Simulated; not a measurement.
Ionisation ladder of lawrencium, from Lr66+ to Lr87+. Each ion is in the ground configuration listed by NIST, and IE = E(next ion) - E(this ion). All-electron calculation, scalar-relativistic Kohn-Sham, r2SCAN, spin-polarised, spherical densities, finite nucleus; open shells are filled with parallel spins first (spin-orbit coupling, left out, can overturn this in heavy ions); meta-GGA in the generalised Kohn-Sham scheme; Fermi nuclear charge, rms radius 5.95 fm (estimated from 0.836 A^(1/3) + 0.57 fm). Program: a radial shooting solver on a logarithmic mesh with Libxc functionals.

| species | configuration | E (hartree) | IE, Delta-SCF (eV) | <r> HOMO (bohr) | IE, NIST (eV) | kind | error (eV) |
|---|---|---|---|---|---|---|---|
| Lr66+ | [Kr] 4d1 | -33719.0051 | 4573.3 | 0.259 | 4630 | theory | -56.7 |
| Lr67+ | [Kr] | -33550.9399 | 5136.8 | 0.260 | 4990 | theory | +146.8 |
| Lr68+ | [Ar] 3d10 4s2 4p5 | -33362.1671 | 5220.0 | 0.259 | 5070 | theory | +150.0 |
| Lr69+ | [Ar] 3d10 4s2 4p4 | -33170.3352 | 5300.6 | 0.258 | 5160 | theory | +140.6 |
| Lr70+ | [Ar] 3d10 4s2 4p3 | -32975.5433 | 5416.1 | 0.257 | 5250 | theory | +166.1 |
| Lr71+ | [Ar] 3d10 4s2 4p2 | -32776.5065 | 5500.7 | 0.256 | 5920 | theory | -419.3 |
| Lr72+ | [Ar] 3d10 4s2 4p1 | -32574.3591 | 5582.6 | 0.255 | 6030 | theory | -447.4 |
| Lr73+ | [Ar] 3d10 4s2 | -32369.2024 | 6312.6 | 0.240 | 6290 | theory | +22.6 |
| Lr74+ | [Ar] 3d10 4s1 | -32137.2176 | 6413.5 | 0.239 | 6390 | theory | +23.5 |
| Lr75+ | [Ar] 3d10 | -31901.5247 | 10071.0 | 0.116 | 9920 | theory | +151.0 |
| Lr76+ | [Ar] 3d9 | -31531.4217 | 10264.0 | 0.115 | 10110 | theory | +154.0 |
| Lr77+ | [Ar] 3d8 | -31154.2275 | 10457.4 | 0.115 | 10310 | theory | +147.4 |
| Lr78+ | [Ar] 3d7 | -30769.9253 | 10651.0 | 0.114 | 10520 | theory | +131.0 |
| Lr79+ | [Ar] 3d6 | -30378.5067 | 10844.6 | 0.114 | 10720 | theory | +124.6 |
| Lr80+ | [Ar] 3d5 | -29979.9757 | 11113.8 | 0.113 | 10920 | theory | +193.8 |
| Lr81+ | [Ar] 3d4 | -29571.5508 | 11314.9 | 0.112 | 11470 | theory | -155.1 |
| Lr82+ | [Ar] 3d3 | -29155.7346 | 11516.5 | 0.112 | 11680 | theory | -163.5 |
| Lr83+ | [Ar] 3d2 | -28732.5117 | 11718.2 | 0.111 | 11910 | theory | -191.8 |
| Lr84+ | [Ar] 3d1 | -28301.8755 | 11919.8 | 0.111 | 12120 | theory | -200.2 |
| Lr85+ | [Ar] | -27863.8317 | 13178.0 | 0.123 | 12710 | theory | +468.0 |
| Lr86+ | [Ne] 3s2 3p5 | -27379.5490 | 13356.2 | 0.122 | 12890 | theory | +466.2 |
| Lr87+ | [Ne] 3s2 3p4 | -26888.7172 | 13529.5 | 0.122 | 13090 | theory | +439.5 |

Reference values: NIST Atomic Spectra Database (exp. = measured, semi-emp. = semi-empirical, theory = theoretical value adopted there). The ionisation energy per charge of the ion left behind rises most, in proportion, at Lr75+ ([Ar] 3d10), from 85.514 to 132.51 eV. Open shells are spherical and high-spin; term and fine-structure splittings are not resolved. Spin-orbit splitting is averaged out at the scalar-relativistic level.

Run times: 23 timed runs behind this took 0.09 to 0.16 s of wall time each (median 0.13 s), on one thread (processor not recorded).
